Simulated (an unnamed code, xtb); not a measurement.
Relative energy of two isomers of C4H9ClSi2

Structure I is `CC1=C[C@@H]([SiH3])[Si@@H]1Cl`, a singlet and structure II is `C=C[SiH2]/C=C/[SiH2]Cl`, a singlet. Both are isolated molecules in the gas phase, relaxed with PBE0-D3(BJ)/def2-SVP, each in the lowest conformer that the search found.

I (Å):

```xyz
16

C     0.2150   -1.0053    0.8590
C     0.3228    0.0611   -0.1675
C    -0.2664    1.2796   -0.2200
C     0.1580    2.0243   -1.4793
Cl    0.7214   -0.6701   -3.4256
Si    1.0288    3.6765   -1.2427
Si    1.1977    0.4618   -1.7531
H    -0.1561   -1.9416    0.4118
H     1.1990   -1.2358    1.2986
H    -0.4674   -0.7199    1.6749
H    -0.9422    1.7013    0.5411
H    -0.6608    2.1455   -2.2104
H     0.1327    4.6708   -0.5722
H     1.4463    4.2271   -2.5681
H     2.2432    3.4926   -0.3880
H     2.6829    0.5989   -1.7575
```

II (Å):

```json
{"atom": "C", "x (Å)": "0.5689", "y (Å)": "-2.7662", "z (Å)": "-1.4547"}
{"atom": "C", "x (Å)": "-0.1855", "y (Å)": "-1.7089", "z (Å)": "-1.1324"}
{"atom": "C", "x (Å)": "0.6283", "y (Å)": "1.2256", "z (Å)": "-0.7325"}
{"atom": "C", "x (Å)": "1.1429", "y (Å)": "0.9006", "z (Å)": "0.4674"}
{"atom": "Cl", "x (Å)": "0.7396", "y (Å)": "2.0928", "z (Å)": "3.4340"}
{"atom": "Si", "x (Å)": "-0.0318", "y (Å)": "-0.0403", "z (Å)": "-1.9575"}
{"atom": "Si", "x (Å)": "1.8083", "y (Å)": "2.1694", "z (Å)": "1.6552"}
{"atom": "H", "x (Å)": "1.3278", "y (Å)": "-2.7156", "z (Å)": "-2.2441"}
{"atom": "H", "x (Å)": "0.4637", "y (Å)": "-3.7331", "z (Å)": "-0.9494"}
{"atom": "H", "x (Å)": "-0.9287", "y (Å)": "-1.8288", "z (Å)": "-0.3324"}
{"atom": "H", "x (Å)": "0.8989", "y (Å)": "-0.1520", "z (Å)": "-3.1251"}
{"atom": "H", "x (Å)": "-1.3584", "y (Å)": "0.4361", "z (Å)": "-2.4613"}
{"atom": "H", "x (Å)": "0.5903", "y (Å)": "2.2885", "z (Å)": "-1.0158"}
{"atom": "H", "x (Å)": "1.1797", "y (Å)": "-0.1593", "z (Å)": "0.7594"}
{"atom": "H", "x (Å)": "3.2352", "y (Å)": "1.9079", "z (Å)": "1.9986"}
{"atom": "H", "x (Å)": "1.6540", "y (Å)": "3.5280", "z (Å)": "1.0631"}
```

Q: Which of the two would you expect CCSD(T)/def2-SVP + ΔMP2/def2-TZVPP electronic energies to favour?

A: Structure I; the calculation gives E(II) − E(I) = +0.339 eV.

The same difference at several levels:

```
                             level              geometry  E(II) − E(I) (eV)  departure from the last row (eV)  job, with rough time for the two
                          GFN2-xTB              GFN2-xTB              +0.697                            +0.358                      optimisation
                         HF/STO-3G              GFN2-xTB              +0.850                            +0.511              single point, 0.52 s
                r2SCAN-D4/def2-SVP              GFN2-xTB              +0.491                            +0.152               single point, 5.5 s
              PBE0-D3(BJ)/def2-SVP  PBE0-D3(BJ)/def2-SVP              +0.700                            +0.360                optimisation, 73 s
                       HF/def2-SVP  PBE0-D3(BJ)/def2-SVP              +0.172                            −0.167           part of the CCSD(T) run
                      MP2/def2-SVP  PBE0-D3(BJ)/def2-SVP              +0.601                            +0.262           part of the CCSD(T) run
                  CCSD(T)/def2-SVP  PBE0-D3(BJ)/def2-SVP              +0.416                            +0.077                      single point
CCSD(T)/def2-SVP + ΔMP2/def2-TZVPP  PBE0-D3(BJ)/def2-SVP              +0.339                                               single point, 1.7 min
```

As drawn, II has 1 C=C in place of 2 C–C. Structure I has a 4-membered ring, II no ring.

The levels shown agree on the order. The largest departure from CCSD(T)/def2-SVP + ΔMP2/def2-TZVPP is that of HF/STO-3G, 0.511 eV. The last row adds to CCSD(T) the change of the MP2 difference between the two basis sets, here −0.077 eV.

With thermal terms from frequencies at re-optimised GFN2-xTB minima (ideal gas, soft modes damped towards free rotors, one conformer each, 298.15 K, 1 atm): the zero-point term adds −0.066 eV; ΔH is +0.296 and ΔG +0.230 eV.

The correlated steps freeze 19 core orbitals. Mirror images aren't counted in ΔG. Run with the unnamed code, xtb 6.7.1; the last row on 4 threads of Arm Neoverse V1 on a shared host.

Wall-clock times with 16 atoms in the input: unnamed code (10 runs), 0.24 to 42 s each. They ran on 4 threads of Arm Neoverse V1. The times give a sense of scale. The machines were shared, and the unnamed code was a development build.
